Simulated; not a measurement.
Input for B(F)2(Cl)(HOMe) (CH4BClF2O), SMILES CO.FB(F)Cl (of its parts, which are bonded in the computed structure), neutral, multiplicity 1, B3LYP-D3(BJ)/def2-SVP.

Input:
```yaml
crystal:
  periodic: [false, false, false]
  atoms:
    - {symbol: B, position_ang: [0.34648038, 0.04111388, 0.48934520]}
    - {symbol: F, position_ang: [0.08833160, 1.30328368, 0.88921340]}
    - {symbol: F, position_ang: [1.57256224, -0.37674137, 0.83945936]}
    - {symbol: Cl, position_ang: [-0.99041394, -1.12425725, 0.63675503]}
    - {symbol: C, position_ang: [-0.54542191, 0.81509178, -1.91758413]}
    - {symbol: O, position_ang: [0.57188593, 0.25366903, -1.22118786]}
    - {symbol: H, position_ang: [-0.81340749, 1.79258304, -1.51436712]}
    - {symbol: H, position_ang: [-1.37542173, 0.12537467, -1.77375676]}
    - {symbol: H, position_ang: [-0.29838953, 0.88950844, -2.97587709]}
    - {symbol: H, position_ang: [1.34125328, 0.84055397, -1.29060772]}
basis:
  gaussian:
    orbitals: def2-SVP
hamiltonian:
  xc: b3lyp
  dispersion: d3bj
relax: {f_tol: 0.002, max_steps: 200}
```

Program output:

```
WARN dft: RAYON_NUM_THREADS=1 ignored (pool sized by the plan → 1); use --threads N
Functional definition: B3LYP
integrals: 0.06 GiB planned
1143 factors; integrals over basis functions are off by at most 3.2e-4 eV
mean field: 0.48 GiB planned
mean field evaluation 1: about -21771.2545 eV, gradient 5.2e1 eV
mean field evaluation 2: about -21768.8019 eV, gradient 6.6e1 eV
mean field evaluation 4: about -21775.8792 eV, gradient 1.6e0 eV
mean field evaluation 8: about -21775.9461 eV, gradient 1.6e-1 eV
mean field evaluation 16: about -21775.9461 eV, gradient 1.0e-5 eV
mean field -21775.94611326 eV, -800.2512593959 hartree, gradient 1.1e-5 eV, S^2 0.000000; 0 other end points of the search recorded, 0 dependent functions left out
the calculation of the forces begins
reference -21775.94633614 eV, -800.2512675867 hartree; 29, 29 occupied and 79, 79 virtual orbitals, 1143 factors
relax step   1: F+E_penalty+E_count = -21776.28597190 eV  Δ(F+E_penalty+E_count) = +0.000e0 eV  max|allowed force component| = 5.952e-1 eV/Å  Δτ_max = 0.0000 Å  (27 SCF iters, accepted)
these checks for a lower state are left out or cut short: starts, cluster_reference, orbital_swaps, neighbouring_geometries, increment
integrals: 0.06 GiB planned
1143 factors; integrals over basis functions are off by at most 3.3e-4 eV
mean field: 0.48 GiB planned
mean field -21775.98022384 eV, -800.2525129365 hartree, gradient 2.6e-5 eV, S^2 0.000000; 0 other end points of the search recorded, 0 dependent functions left out
the calculation of the forces begins
reference -21775.98044749 eV, -800.2525211555 hartree; 29, 29 occupied and 79, 79 virtual orbitals, 1143 factors
relax step   2: F+E_penalty+E_count = -21776.31740727 eV  Δ(F+E_penalty+E_count) = -3.144e-2 eV  max|allowed force component| = 3.343e-1 eV/Å  Δτ_max = 0.0415 Å  (29 SCF iters, accepted)
these checks for a lower state are left out or cut short: starts, cluster_reference, orbital_swaps, neighbouring_geometries, increment
integrals: 0.06 GiB planned
1143 factors; integrals over basis functions are off by at most 3.4e-4 eV
mean field: 0.48 GiB planned
mean field -21775.99411760 eV, -800.2530235230 hartree, gradient 2.5e-5 eV, S^2 0.000000; 0 other end points of the search recorded, 0 dependent functions left out
the calculation of the forces begins
reference -21775.99434176 eV, -800.2530317607 hartree; 29, 29 occupied and 79, 79 virtual orbitals, 1143 factors
relax step   3: F+E_penalty+E_count = -21776.32787205 eV  Δ(F+E_penalty+E_count) = -1.046e-2 eV  max|allowed force component| = 1.581e-1 eV/Å  Δτ_max = 0.0608 Å  (29 SCF iters, accepted)
these checks for a lower state are left out or cut short: starts, cluster_reference, orbital_swaps, neighbouring_geometries, increment
integrals: 0.06 GiB planned
1143 factors; integrals over basis functions are off by at most 3.4e-4 eV
mean field: 0.48 GiB planned
mean field evaluation 32: about -21775.9244 eV, gradient 2.1e0 eV
mean field -21775.99725169 eV, -800.2531386985 hartree, gradient 2.7e-5 eV, S^2 0.000000; 0 other end points of the search recorded, 0 dependent functions left out
the calculation of the forces begins
reference -21775.99747551 eV, -800.2531469238 hartree; 29, 29 occupied and 79, 79 virtual orbitals, 1143 factors
relax step   4: F+E_penalty+E_count = -21776.33196672 eV  Δ(F+E_penalty+E_count) = -4.095e-3 eV  max|allowed force component| = 1.431e-1 eV/Å  Δτ_max = 0.0322 Å  (29 SCF iters, accepted)
these checks for a lower state are left out or cut short: starts, cluster_reference, orbital_swaps, neighbouring_geometries, increment
integrals: 0.06 GiB planned
1143 factors; integrals over basis functions are off by at most 3.6e-4 eV
mean field: 0.48 GiB planned
mean field -21776.00104100 eV, -800.2532779531 hartree, gradient 8.2e-6 eV, S^2 0.000000; 0 other end points of the search recorded, 0 dependent functions left out
the calculation of the forces begins
reference -21776.00126481 eV, -800.2532861781 hartree; 29, 29 occupied and 79, 79 virtual orbitals, 1143 factors
relax step   5: F+E_penalty+E_count = -21776.33605078 eV  Δ(F+E_penalty+E_count) = -4.084e-3 eV  max|allowed force component| = 9.679e-2 eV/Å  Δτ_max = 0.0345 Å  (30 SCF iters, accepted)
these checks for a lower state are left out or cut short: starts, cluster_reference, orbital_swaps, neighbouring_geometries, increment
integrals: 0.06 GiB planned
1143 factors; integrals over basis functions are off by at most 3.6e-4 eV
mean field: 0.48 GiB planned
mean field -21776.00179407 eV, -800.2533056277 hartree, gradient 7.9e-6 eV, S^2 0.000000; 0 other end points of the search recorded, 0 dependent functions left out
the calculation of the forces begins
reference -21776.00201803 eV, -800.2533138582 hartree; 29, 29 occupied and 79, 79 virtual orbitals, 1143 factors
relax step   6: F+E_penalty+E_count = -21776.33677981 eV  Δ(F+E_penalty+E_count) = -7.290e-4 eV  max|allowed force component| = 4.914e-2 eV/Å  Δτ_max = 0.0153 Å  (31 SCF iters, accepted)
these checks for a lower state are left out or cut short: starts, cluster_reference, orbital_swaps, neighbouring_geometries, increment
integrals: 0.06 GiB planned
1143 factors; integrals over basis functions are off by at most 3.6e-4 eV
mean field: 0.48 GiB planned
mean field -21776.00243382 eV, -800.2533291384 hartree, gradient 7.9e-6 eV, S^2 0.000000; 0 other end points of the search recorded, 0 dependent functions left out
the calculation of the forces begins
reference -21776.00265814 eV, -800.2533373817 hartree; 29, 29 occupied and 79, 79 virtual orbitals, 1143 factors
relax step   7: F+E_penalty+E_count = -21776.33722993 eV  Δ(F+E_penalty+E_count) = -4.501e-4 eV  max|allowed force component| = 1.674e-2 eV/Å  Δτ_max = 0.0228 Å  (31 SCF iters, accepted)
these checks for a lower state are left out or cut short: starts, cluster_reference, orbital_swaps, neighbouring_geometries, increment
integrals: 0.06 GiB planned
1143 factors; integrals over basis functions are off by at most 3.6e-4 eV
mean field: 0.48 GiB planned
mean field evaluation 64: about -21776.0029 eV, gradient 4.2e-4 eV
mean field -21776.00290285 eV, -800.2533463748 hartree, gradient 8.0e-6 eV, S^2 0.000000; 0 other end points of the search recorded, 0 dependent functions left out
the calculation of the forces begins
reference -21776.00312739 eV, -800.2533546266 hartree; 29, 29 occupied and 79, 79 virtual orbitals, 1143 factors
relax step   8: F+E_penalty+E_count = -21776.33730523 eV  Δ(F+E_penalty+E_count) = -7.530e-5 eV  max|allowed force component| = 1.829e-2 eV/Å  Δτ_max = 0.0130 Å  (32 SCF iters, accepted)
these checks for a lower state are left out or cut short: starts, cluster_reference, orbital_swaps, neighbouring_geometries, increment
integrals: 0.06 GiB planned
1143 factors; integrals over basis functions are off by at most 3.6e-4 eV
mean field: 0.48 GiB planned
mean field -21776.00282131 eV, -800.2533433783 hartree, gradient 1.2e-5 eV, S^2 0.000000; 0 other end points of the search recorded, 0 dependent functions left out
the calculation of the forces begins
reference -21776.00304587 eV, -800.2533516307 hartree; 29, 29 occupied and 79, 79 virtual orbitals, 1143 factors
relax step   9: F+E_penalty+E_count = -21776.33734908 eV  Δ(F+E_penalty+E_count) = -4.385e-5 eV  max|allowed force component| = 5.595e-3 eV/Å  Δτ_max = 0.0047 Å  (23 SCF iters, accepted)
these checks for a lower state are left out or cut short: starts, cluster_reference, orbital_swaps, neighbouring_geometries, increment
integrals: 0.06 GiB planned
1143 factors; integrals over basis functions are off by at most 3.6e-4 eV
mean field: 0.48 GiB planned
mean field -21776.00283642 eV, -800.2533439336 hartree, gradient 3.7e-5 eV, S^2 0.000000; 0 other end points of the search recorded, 0 dependent functions left out
the calculation of the forces begins
reference -21776.00306098 eV, -800.2533521862 hartree; 29, 29 occupied and 79, 79 virtual orbitals, 1143 factors
relax step  10: F+E_penalty+E_count = -21776.33735162 eV  Δ(F+E_penalty+E_count) = -2.532e-6 eV  max|allowed force component| = 2.207e-3 eV/Å  Δτ_max = 0.0007 Å  (20 SCF iters, accepted)
these checks for a lower state are left out or cut short: starts, cluster_reference, orbital_swaps, neighbouring_geometries, increment
integrals: 0.06 GiB planned
1143 factors; integrals over basis functions are off by at most 3.6e-4 eV
mean field: 0.48 GiB planned
mean field -21776.00282595 eV, -800.2533435487 hartree, gradient 3.7e-5 eV, S^2 0.000000; 0 other end points of the search recorded, 0 dependent functions left out
the calculation of the forces begins
reference -21776.00305050 eV, -800.2533518009 hartree; 29, 29 occupied and 79, 79 virtual orbitals, 1143 factors
relax step  11: F+E_penalty+E_count = -21776.33735220 eV  Δ(F+E_penalty+E_count) = -5.811e-7 eV  max|allowed force component| = 1.029e-3 eV/Å  Δτ_max = 0.0007 Å  (19 SCF iters, accepted)
integrals: 0.06 GiB planned
1143 factors; integrals over basis functions are off by at most 3.6e-4 eV
mean field: 0.48 GiB planned
mean field evaluation 96: about -21776.0028 eV, gradient 7.2e-5 eV
mean field -21776.00282595 eV, -800.2533435487 hartree, gradient 3.7e-5 eV, S^2 0.000000; 1 other end points of the search recorded, 0 dependent functions left out
the calculation of the forces begins
reference -21776.00305050 eV, -800.2533518009 hartree; 29, 29 occupied and 79, 79 virtual orbitals, 1143 factors
Total energy: -21776.33757675 eV, -800.2656454139 hartree
Atom 0 at     0.343973     0.049769     0.487672 Å, force    -0.000526     0.000237    -0.000518 eV/Å
Atom 1 at    -0.084257     1.269365     0.899808 Å, force     0.000012     0.000401     0.000221 eV/Å
Atom 2 at     1.615087    -0.260483     0.831208 Å, force     0.000385    -0.000167    -0.000241 eV/Å
Atom 3 at    -0.891104    -1.282559     0.636887 Å, force    -0.000680    -0.001029     0.000844 eV/Å
Atom 4 at    -0.545728     0.864698    -1.917718 Å, force    -0.000174    -0.000062    -0.000103 eV/Å
Atom 5 at     0.527182     0.245902    -1.180189 Å, force     0.000251     0.000256    -0.000130 eV/Å
Atom 6 at    -0.698443     1.899615    -1.581938 Å, force    -0.000006     0.000089     0.000177 eV/Å
Atom 7 at    -1.436077     0.264276    -1.699005 Å, force     0.000372     0.000150     0.000100 eV/Å
Atom 8 at    -0.311731     0.819154    -2.989420 Å, force     0.000084    -0.000155    -0.000313 eV/Å
Atom 9 at     1.378557     0.690445    -1.325912 Å, force     0.000283     0.000280    -0.000038 eV/Å
Dipole moment:     0.098452     0.492324    -1.053001 e Å
```

Self-consistency was reached.
